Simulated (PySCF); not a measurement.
An unknown is described by computed data only.

Formula: C4H11InS.

- Triplet: lowest triplet excitation (Tamm–Dancoff): 5.41 eV [TDA CAM-B3LYP/def2-SVPD]
- Rotational structure: rotational constants A, B, C: 3.371, 0.756, 0.742 GHz [PBE0-D3(BJ)/def2-SVP]
- 13C NMR: chemical shifts (computed TMS as zero) by class: 43.7 (2 C), 34.7 (2 C) ppm [GIAO KT2/pcSseg-1 (def2-TZVP on In)]
- 1H NMR: chemical shifts (computed TMS as zero) by class: 5.30 (3 H), 2.97 (4 H), 2.00 (4 H) ppm [GIAO KT2/pcSseg-1 (def2-TZVP on In)]
- Dipole: 4.63 D [CAM-B3LYP/def2-SVPD]
- UV, first state: lowest singlet excitation: 5.86 eV (211 nm, f = 0.001) [TDDFT CAM-B3LYP/def2-SVPD]

Electronic properties: PySCF, gas phase, density fitting. Levels stand in brackets. Geometry: PBE0-D3(BJ)/def2-SVP, one conformer, isolated molecule. Atoms past krypton carry effective core potentials; spin–orbit coupling is left out. Each NMR value is the plain mean over a class of atoms that symmetry, rotation or inversion makes alike.

Q: Propose a structure and show how it fits.

A: 4 carbons fall into 2 classes; from least to most shielded: carbon bonded to C, S and 2 H (43.7 ppm, 2 C), carbon bonded to 2 C and 2 H (34.7 ppm, 2 C). Hydrogen classes from least to most shielded: 3 H on an indium bonded to S and 3 H (5.30 ppm), 4 H on 2 like atoms (carbon bonded to C, S and 2 H) (2.97 ppm), 4 H on 2 like atoms (carbon bonded to 2 C and 2 H) (2.00 ppm, a mean of values up to 1.0 ppm apart in this geometry). The optimised geometry has point group C1 and is an asymmetric top. Structure: In(THT)H3 (`[H][In]([H])([H])<-[S]1CCCC1`). The assignments are read from this structure; whether some other isomer fits the data as well wasn't checked. NMR values of atoms bound to In lack the spin–orbit term that these neighbours bring.

Wall-clock times with 17 atoms in the input: KT2/pcSseg-1 In:def2-TZVP NMR shielding, 55 s; TDDFT CAM-B3LYP/def2-SVPD, 1.9 min; PBE0-D3(BJ)/def2-SVP geometry optimisation, 1.9 min. They ran on one thread of Arm Neoverse V1. This isn't a like-for-like benchmark. The hosts were shared with other jobs, which can slow a run.
